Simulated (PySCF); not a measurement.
# 29Si chemical shifts

Computational details: coordinates at the GFN2-xTB level, NMR shieldings at PBE0/pcSseg-1/GIAO, in PySCF 2.14.0 with density-fitted response routines (no relativistic terms, in vacuum, single conformer, rapidly exchanging positions averaged).

Shieldings were converted by a linear fit to measured shifts: 29Si: δ = 279.94 − 0.822σ (rms 8.9 ppm, 72 shifts, 25.8 ppm with the 6 outliers that the fit left out vs TMS, solution or neat liquid). Occasional misses reach two or three times the rms, and more in compound classes unlike the fitted ones.

Give the 29Si shifts of `CC(=O)N[Si@@H]1NC[Si@H](O)N1`, `[SiH3]c1ccoc1N([SiH3])[SiH3]`, `C#C[SiH2]O[Si](C)(C)N[SiH3]`, `COC[Si](C)([SiH3])[SiH3]`, `C=C([SiH2]N)C(=O)COC`, `C[SiH2]O[Si@@H](C)C[SiH3]`, `NCC[SiH2][Si@@H](F)C[SiH3]`, `C[C@H](CO)O[SiH2]CC#N`, `C=CCN[SiH2]OC(C)=O`.

## Answers


```
                                                                 compound                                              environment  δ (ppm)
[CH3:1][C:2](=[O:3])[NH:4][Si@@H:5]1[NH:6][CH2:7][Si@H:8]([OH:9])[NH:10]1  Si8: silicon bonded to C, N, O, H, in a 5-membered ring    -22.2
[CH3:1][C:2](=[O:3])[NH:4][Si@@H:5]1[NH:6][CH2:7][Si@H:8]([OH:9])[NH:10]1      Si5: silicon bonded to 3 N, H, in a 5-membered ring    -41.9
             [SiH3:1][c:2]1[cH:3][cH:4][o:5][c:6]1[N:7]([SiH3:8])[SiH3:9]                     Si8/9: silicon bonded to N, 3 H (×2)    -49.3
             [SiH3:1][c:2]1[cH:3][cH:4][o:5][c:6]1[N:7]([SiH3:8])[SiH3:9]                            Si1: silicon bonded to C, 3 H    -76.5
          [CH:1]#[C:2][SiH2:3][O:4][Si:5]([CH3:6])([CH3:7])[NH:8][SiH3:9]                         Si5: silicon bonded to 2 C, N, O     -7.0
          [CH:1]#[C:2][SiH2:3][O:4][Si:5]([CH3:6])([CH3:7])[NH:8][SiH3:9]                         Si3: silicon bonded to C, O, 2 H    -54.7
          [CH:1]#[C:2][SiH2:3][O:4][Si:5]([CH3:6])([CH3:7])[NH:8][SiH3:9]                            Si9: silicon bonded to N, 3 H    -57.8
                     [CH3:1][O:2][CH2:3][Si:4]([CH3:5])([SiH3:6])[SiH3:7]                         Si4: silicon bonded to 2 C, 2 Si    -45.0
                     [CH3:1][O:2][CH2:3][Si:4]([CH3:5])([SiH3:6])[SiH3:7]                    Si6/7: silicon bonded to Si, 3 H (×2)    -97.4
                                                     C=C([SiH2]N)C(=O)COC                              silicon bonded to C, N, 2 H    -45.9
                    [CH3:1][SiH2:2][O:3][Si@@H:4]([CH3:5])[CH2:6][SiH3:7]                         Si4: silicon bonded to 2 C, O, H    -11.1
                    [CH3:1][SiH2:2][O:3][Si@@H:4]([CH3:5])[CH2:6][SiH3:7]                         Si2: silicon bonded to C, O, 2 H    -27.7
                    [CH3:1][SiH2:2][O:3][Si@@H:4]([CH3:5])[CH2:6][SiH3:7]                            Si7: silicon bonded to C, 3 H    -72.3
             [NH2:1][CH2:2][CH2:3][SiH2:4][Si@@H:5]([F:6])[CH2:7][SiH3:8]                       Si5: silicon bonded to C, F, Si, H     19.6
             [NH2:1][CH2:2][CH2:3][SiH2:4][Si@@H:5]([F:6])[CH2:7][SiH3:8]                        Si4: silicon bonded to C, Si, 2 H    -68.1
             [NH2:1][CH2:2][CH2:3][SiH2:4][Si@@H:5]([F:6])[CH2:7][SiH3:8]                            Si8: silicon bonded to C, 3 H    -68.6
                                                    C[C@H](CO)O[SiH2]CC#N                              silicon bonded to C, O, 2 H    -37.1
                                                       C=CCN[SiH2]OC(C)=O                              silicon bonded to N, O, 2 H    -31.9
```

Timing: 9 timed runs behind this (PBE0/pcSseg-1 NMR shielding; inputs of 20 to 22 atoms) took 37 s to 2.2 min of wall time each (median 80 s), on one thread of various Arm Neoverse and Intel Xeon processors. The hosts were shared with other jobs.
